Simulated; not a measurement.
Reactions of CH₈GeOSi, SMILES `O[CH2][GeH2][SiH3]`.

Gas-phase electronic energies from the program, PBE0-D4/def2-TZVP geometries. CCSD(T)/CBS adds triple-zeta CCSD(T) − MP2 to the extrapolated MP2 energy (def2 sets, frozen cores). This one scheme is used for every species. Functionals use def2-TZVPP. def2 core potentials past Kr. For Ga, Ge, Se, Te outer-core shells are correlated without core-valence functions, which leaves a few kJ/mol of doubt a bond. Scalar relativity is left out up to krypton. One conformer a species, not always the lowest.

| reaction | ωB97M-V (kcal/mol) | PBE0-D4 (kcal/mol) |
| --- | --- | --- |
| `O[CH2][GeH2][SiH3]` + `O[Si](F)(Cl)O[SiH3]` → `F[Si](Cl)(O[SiH3])O[SiH3]` + `O[CH2][GeH3]` | -21.7 | -18.1 |
| `O[CH2][GeH2][SiH3]` + `PS` → `OCSP` + `[SiH3][GeH3]` | 0.7 | -0.1 |
| `O[CH2][GeH2][SiH3]` + H–F → `[F][GeH2][SiH3]` + CH₃OH | -19.3 | -17.5 |
| `O[CH2][GeH2][SiH3]` + `C#C` → `C#[C][GeH2][SiH3]` + CH₃OH | -10.4 | -10.8 |
| `O[CH2][GeH2][SiH3]` + `C[Se][GaH2]` → `[SiH3][GeH2][GaH2]` + `C[Se]CO` | 15.2 | 14.3 |
| `O[CH2][GeH2][SiH3]` + `F[SiH3]` → `F[SiH2][GeH2][SiH3]` + CH₃OH | -10.0 | -12.3 |
| `O[CH2][GeH2][SiH3]` + CH₃NH₂ → `C[NH][GeH2][SiH3]` + CH₃OH | -4.9 | -4.9 |
| `O[CH2][GeH2][SiH3]` + `[CH2]1[NH][GeH2]1` → `[SiH3][CH]1[NH][GeH2]1` + `O[CH2][GeH3]` | 2.5 | 4.7 |
| `O[CH2][GeH2][SiH3]` + H–F → `OCF` + `[SiH3][GeH3]` | 1.0 | 1.6 |
| `O[CH2][GeH2][SiH3]` + `ClC[TeH]` → `[SiH3][Te]CCl` + `O[CH2][GeH3]` | -9.8 | -9.5 |

(1) Give the CCSD(T)/CBS values in the same order. (An estimate is asked.)

Largest T1 diagnostic: 0.013, for `C#C`.

## Answers

(1) The calculation gave: -21.5, 1.3, -16.8, -10.7, 16.1, -10.1, -5.3, 2.5, 4.5, -10.3 kcal/mol.

Wall times of runs on species here (2 to 13 atoms): PBE0-D4/def2-TZVPP single point (24 runs), 0.15 to 11 s each on 2 to 4 threads, plus one NVIDIA H100 GPU for 2 of the runs; PBE0-D4/def2-TZVP vibrational analysis (17 runs), 1.2 s to 4.5 min each on 2 to 4 threads, plus one NVIDIA H100 GPU for one of the runs. They ran on various AMD EPYC, Arm Neoverse and Intel Xeon processors (where recorded). Some hosts and some GPUs were shared, and the program was a development build.
